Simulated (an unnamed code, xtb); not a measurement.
C4H4ClN3: which of two isomers lies lower

Structure a is `Cl/C=C/c1nc[nH]n1`, a singlet and structure b is `C=Cc1nc(Cl)n[nH]1`, a singlet. Both are isolated molecules in the gas phase, relaxed with B3LYP-D3(BJ)/def2-SVP; each stands in its lowest conformer found.

Energies in hartree; the thermal terms are from GFN2-xTB frequencies at re-optimised GFN2-xTB minima (ideal gas, soft modes damped towards free rotors, one conformer each, 298.15 K, 1 atm) and include the zero-point energy:

|  | a | b |
| --- | --- | --- |
| E, CCSD(T)/def2-SVP | −777.444663 | −777.441293 |
| E, MP2/def2-SVP | −777.358262 | −777.354684 |
| E, MP2/def2-TZVPP | −778.153977 | −778.149572 |
| zero-point energy | 0.080577 | 0.080350 |
| H(298 K) − E | 0.088568 | 0.088406 |
| G(298 K) − E | 0.048177 | 0.048188 |

Correct the CCSD(T) difference for the basis set by the MP2 change, then work out ΔE, ΔE₀, ΔH and ΔG for a → b in kJ/mol (1 Eh = 2625.50 kJ/mol) and the equilibrium ratio [b]/[a].

1. Differences b − a: CCSD(T) +0.003370, MP2 in the small set +0.003578, MP2 in the large set +0.004405 Eh.
2. ΔE = +0.003370 + (+0.004405 − (+0.003578)) = +0.004197 Eh = +11.02 kJ/mol.
3. ΔE₀ = ΔE + ΔZPE = +0.004197 + (−0.000227) Eh = +10.42 kJ/mol.
4. ΔH = ΔE + (−0.000162) Eh = +10.59 kJ/mol.
5. ΔG = ΔE + (+0.000011) Eh = +11.05 kJ/mol, so ΔS = (ΔH − ΔG)/T = −1.5 J/(mol K).
6. kT = 0.9442 mEh, so K = [b]/[a] = exp(−ΔG/kT) = exp(−4.46) ≈ 0.012.

Structure a is favoured at this temperature. An error of 4 kJ/mol in ΔG would change K by a factor of 5. GFN2-xTB gave ΔE the other sign. Mirror images and further conformers aren't counted.

As drawn, both hold the same kinds of bond in the same numbers.

Other levels gave ΔE = −3.3 (GFN2-xTB); +14.3 (HF/STO-3G, GFN2-xTB geometries); +10.3 (r2SCAN-D4/def2-SVP, GFN2-xTB geometries); +9.8 (B3LYP-D3(BJ)/def2-SVP); +10.6 (HF/def2-SVP); +9.4 (MP2/def2-SVP); +8.8 (CCSD(T)/def2-SVP) kJ/mol. The correlated steps freeze 12 core orbitals. Programs: unnamed code, xtb 6.7.1.

Wall-clock times with 12 atoms in the input: unnamed code (10 runs), 0.18 to 25 s each. They ran on 4 threads of Arm Neoverse V1. Each time covers all that its run computed. The hosts were shared, and the unnamed code was a development build.
